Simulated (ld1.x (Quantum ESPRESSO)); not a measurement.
Values are calculated unless marked as measured or tabulated.
**Pseudopotentials across the periodic table**

Generated with ld1.x 7.5 (TM, RRKJ, ultrasoft, PAW), atompaw 4.2 or ONCVPSP 4.0.1. The cutoff is in Ry: for ld1.x and atompaw files where the sum of valence levels is converged to 10 mRy in a Bessel basis, for ONCV files where the hardest occupied wave has 1 mHa per electron of residual kinetic energy. The error is the largest all-electron minus pseudo excitation energy over each file’s own four to seven test configurations (ionisations up to +4, promotions, holes and added fractions of an electron), all of which were solved. The labels leave out finer settings (local radius, basis sizes, second energies), which also bear on the numbers. Spin-polarised tests are not counted. The rows are a selection from randomly drawn settings: files with unsolved tests, undetermined cutoffs or missed reference levels are left out.

A true bound ghost makes a file unfit for plane-wave use even where its test errors are small: the radial tests pick states by their node count and pass the ghost by.

```csv
element,potential,cutoff (Ry),largest error (meV),bound ghosts
S,"ultrasoft, LDA (PZ), scalar-relativistic, rc 1.60/1.15/1.25 (spd), local smoothed, core correction no, reference 3s1.75 3p4.25",45,+332,p
Ru,"TM, PBEsol, scalar-relativistic, rc 2.60/3.45/1.90/3.50 (spdf), local smoothed, core correction no, reference 4d6 5s2 5p0",50,-137,none
Tb,"RRKJ, PBE, scalar-relativistic, rc 1.80/1.70/2.65 (spd), local s, core correction no, reference 5s2 5p6 5d1 6s0 6p0",50,+735,none
Er,"TM, PBEsol, scalar-relativistic, rc 2.25/3.65/2.45/3.25 (spdf), local s, core correction no, reference 5d1 6s1 6p1",18,+128,none
At,"TM, PBEsol, scalar-relativistic, rc 1.50/1.75/1.45 (spd), local p, core correction yes, reference 6s2 6p5",60,-345,s
```

Task: Fill in the row for Ga: PAW, LDA (PZ), scalar-relativistic, rc 2.05/2.65 (sp), local smoothed, core correction yes, reference 4s2 4p1.

Result: cutoff 6 Ry, largest error -204 meV, bound ghosts: none.

Task: Fill in the row for F: ultrasoft, PBEsol, non-relativistic, rc 0.70/0.95/1.10 (spd), local smoothed, core correction no, reference 2s2 2p4.5.

Result: cutoff 80 Ry, largest error +379 meV, bound ghosts: none.

Task: Fill in the row for S: ultrasoft, PBE, non-relativistic, rc 1.65/1.20 (sp), local smoothed, core correction yes, reference 3s2 3p4.

Result: cutoff 30 Ry, largest error -28 meV, bound ghosts: none.

Timing: 8 timed runs behind this took 1.1 to 4.7 s of wall time each (median 2 s), on one thread (processor not recorded).
